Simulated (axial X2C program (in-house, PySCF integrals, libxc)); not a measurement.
**Ω levels of EsN from open-shell CI on f10 s0**

Computed with an axial X2C code built on PySCF integrals: two-component X2C with atomic mean-field Coulomb and Gaunt terms, basis Es dyall-v3z, N dyall-av3z (cores contracted in-house). Orbitals come from Hartree–Fock averaged over the configuration Es f10 s0; CI then distributes these electrons over the f, s shells of Es.

R = 2.183 Å (near the minimum of the configuration average).

Active spinors (ω > 0):

```tsv
shell	ω	ε (eV)	character
f	5/2	-12.75	100% Es f
f	3/2	-12.64	100% Es f
f	1/2	-12.33	96% Es f
f	7/2	-10.92	100% Es f
f	5/2	-10.85	100% Es f
f	3/2	-10.69	99% Es f
f	1/2	-10.68	99% Es f
s	1/2	1.48	63% Es s, 14% N p, 12% Es d
```

Lowest levels of this model:

```
Ω  energy (cm⁻¹)     g∥  μ (D)  configuration
8              0  19.58  -2.95       100% f10
7            634  17.06  -2.92       100% f10
4            671   9.77  -2.94       100% f10
3            711   7.31  -2.94       100% f10
5            716  12.22  -2.94       100% f10
6            765  14.64  -2.92       100% f10
2            811   4.85  -2.93       100% f10
1            906   2.42  -2.93       100% f10
0            944   0.00  -2.92       100% f10
7          10295  16.37  -2.96       100% f10
6          10791  13.84  -2.94       100% f10
5          10943  11.60  -2.93       100% f10
4          10946   9.32  -2.94       100% f10
3          10966   6.96  -2.94       100% f10
2          11035   4.59  -2.94       100% f10
1          11103   2.28  -2.94       100% f10
0          11129   0.00  -2.94       100% f10
5          14123  11.25  -2.94       100% f10
3          14153   6.68  -2.94       100% f10
2          14206   4.60  -2.94       100% f10
4          14225   8.78  -2.93       100% f10
1          14284   2.38  -2.93       100% f10
0          14323   0.00  -2.93       100% f10
6          14632  13.31  -2.96       100% f10
2          15287   4.66  -2.94       100% f10
3          15294   7.14  -2.94       100% f10
1          15361   2.27  -2.94       100% f10
5          15382  11.62  -2.94       100% f10
0          15396   0.00  -2.94       100% f10
4          15411   9.51  -2.94       100% f10
```

g∥ is the magnitude of 2⟨Lz + ge Sz⟩ for the +Ω component. μ is positive if the N end is positive.

From Ω and g∥ of the lowest level, whose 2⟨Lz + ge Sz⟩ is positive, find ⟨Sz⟩ and ⟨Lz⟩ (ge = 2.0023).

Ω = ⟨Lz⟩ + ⟨Sz⟩ = 8 and ⟨Lz⟩ + ge⟨Sz⟩ = 9.790, so ⟨Sz⟩ = 1.79 and ⟨Lz⟩ = 6.21.

Occupations of the active spinors in the lowest level by ω, shell by shell in order of energy: -7/2: 0.00; -5/2: 0.97 0.03; -3/2: 0.94 0.06; -1/2: 0.89 0.11 0.00; 1/2: 1.00 1.00 0.00; 3/2: 1.00 1.00; 5/2: 1.00 1.00; 7/2: 1.00. The leading determinant has weight 0.81 among 106.

This point took 9.6 s on 1 thread of Arm Neoverse N1, on a shared host.

Dynamic correlation is missing, so gaps between terms are too wide and other configurations may lie lower; the lowest level listed is that of this model, not necessarily the ground state. At most 4 roots were kept for each Ω > 0 (twice that for Ω = 0) within 2.2 eV of the lowest, so higher up levels can be missing between those listed; levels with Ω > 0 are doubly degenerate and listed once, Ω = 0 levels singly. States that fill the shells left empty in the average are placed too high.
